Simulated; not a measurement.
`C=[C](Cl)[GeH3]` + `[NH2][GeH2][F]` → `[F][GeH2][NH][GeH3]` + `C=CCl` at 700 K and 1 bar (ligand exchange at a Ge–C bond).

Calculated with an electronic-structure code (gas phase, PBE0-D4/def2-TZVP geometries, no zero-point term in ΔE). CCSD(T)/CBS adds triple-zeta CCSD(T) − MP2 to the extrapolated MP2 energy (def2 sets, frozen cores). This one scheme is used for every species. For Ge outer-core shells are correlated without core-valence functions, which leaves a few kJ/mol of doubt a bond. Scalar relativity is left out up to krypton. Each species was taken in one conformer, which may not be the lowest.

```tsv
species	CCSD(T)/CBS energy (Eh)	H − E (kJ/mol)	S (J/(mol·K))
`C=[C](Cl)[GeH3]`	-2614.96715	216.1	433.3
`[NH2][GeH2][F]`	-2233.06137	170.6	376.2
`[F][GeH2][NH][GeH3]`	-4310.37685	232.5	490.2
`C=CCl`	-537.65823	153.0	322.7
```

H − E and S are ideal-gas, rigid-rotor, harmonic terms from PBE0-D4/def2-TZVP, for one conformer and one mirror image of each species. 1 Eh = 2625.50 kJ/mol, R = 8.31446 J/(mol·K).

Problem. By hand: ΔE, ΔH, ΔS and ΔG.

Solution. ΔE = (-4310.37685) + (-537.65823) − (-2614.96715) − (-2233.06137) = -0.00656 Eh = -17.2 kJ/mol. Δ(H − E) = 232.5 + 153.0 − 216.1 − 170.6 = -1.2, so ΔH = -18.4 kJ/mol. ΔS = 490.2 + 322.7 − 433.3 − 376.2 = 3.4 J/(mol·K). ΔG = -18.4 − 700 × (3.4)/1000 = -20.8 kJ/mol.

Problem. By hand: the equilibrium constant, and the temperature at which ΔG would vanish if ΔH and ΔS stayed fixed.

Solution. log₁₀ K = −ΔG/(RT ln 10) = 1.6. ΔH and −TΔS have one sign here, so there is no such temperature. One of them is within its doubt of zero, so this could turn.

The number of gas molecules stays the same, so ΔS is small and ΔH decides. A doubt of 5 kJ/mol in ΔE shifts log₁₀ K by 0.4 here. Other conformers and mirror images would add mixing entropy, several J/(mol·K) or more a flexible species. Modes under 60 cm⁻¹, often nearly free rotors, make the harmonic entropy too high. These are equilibria of isolated gas molecules and say nothing of rates. Largest T1 diagnostic: 0.012 (customary marks: 0.02 for closed shells, 0.045 for open ones).

Wall times of runs on species here (6 to 10 atoms): PBE0-D4/def2-TZVP relaxation (4 runs), 4.2 to 21 s each on 2 to 4 threads, plus one NVIDIA H100 GPU for one of the runs; PBE0-D4/def2-TZVP vibrational analysis (4 runs), 15 to 95 s each on 2 to 4 threads, plus one NVIDIA H100 GPU for one of the runs. They ran on various AMD EPYC and Intel Xeon processors. The hosts and some GPUs were shared, so the times are rough. The program was a development build.
